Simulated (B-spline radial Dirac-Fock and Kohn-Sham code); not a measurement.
# The L2-M45M45 Auger spectrum of Fm⁷⁰⁺

System: the Fm⁷⁰⁺ ion, configuration [Ar] 3d10 4s2.

Level of theory: Dirac-Fock energy differences between relaxed states, corrected for Breit and QED terms; a B-spline atomic structure program. The two-hole levels come from diagonalising the Coulomb interaction among the jj configurations; intensities are independent-particle Coulomb rates. Kinetic energies are from the vacuum level. Electron correlation is not included.

```tsv
kinetic energy (eV)	J	leading jj holes (weight)	leading LS term (weight)	intensity (%)
12697.4	0	M4M4 (1.00)	³P0 (0.56)	1.7
12732.5	2	M4M4 (1.00)	³F2 (0.65)	17.9
13000.1	4	M4M5 (1.00)	¹G4 (0.83)	67.4
13001.3	1	M4M5 (1.00)	³P1 (1.00)	1.0
13008.0	2	M4M5 (1.00)	³P2 (0.51)	1.3
13022.4	3	M4M5 (1.00)	³F3 (1.00)	8.3
13256.5	0	M5M5 (1.00)	¹S0 (0.56)	0.1
13286.9	2	M5M5 (1.00)	¹D2 (0.48)	1.5
13299.4	4	M5M5 (1.00)	³F4 (0.83)	0.7
```

The strongest line, by its leading LS label ¹G4, lies at 13000.1 eV. The mean weight of the leading component is 1.00 in jj and 0.71 in LS coupling, so jj labels describe these levels better.

Values without a named source are computed, but for edge energies of neutral atoms, which are taken from tables.
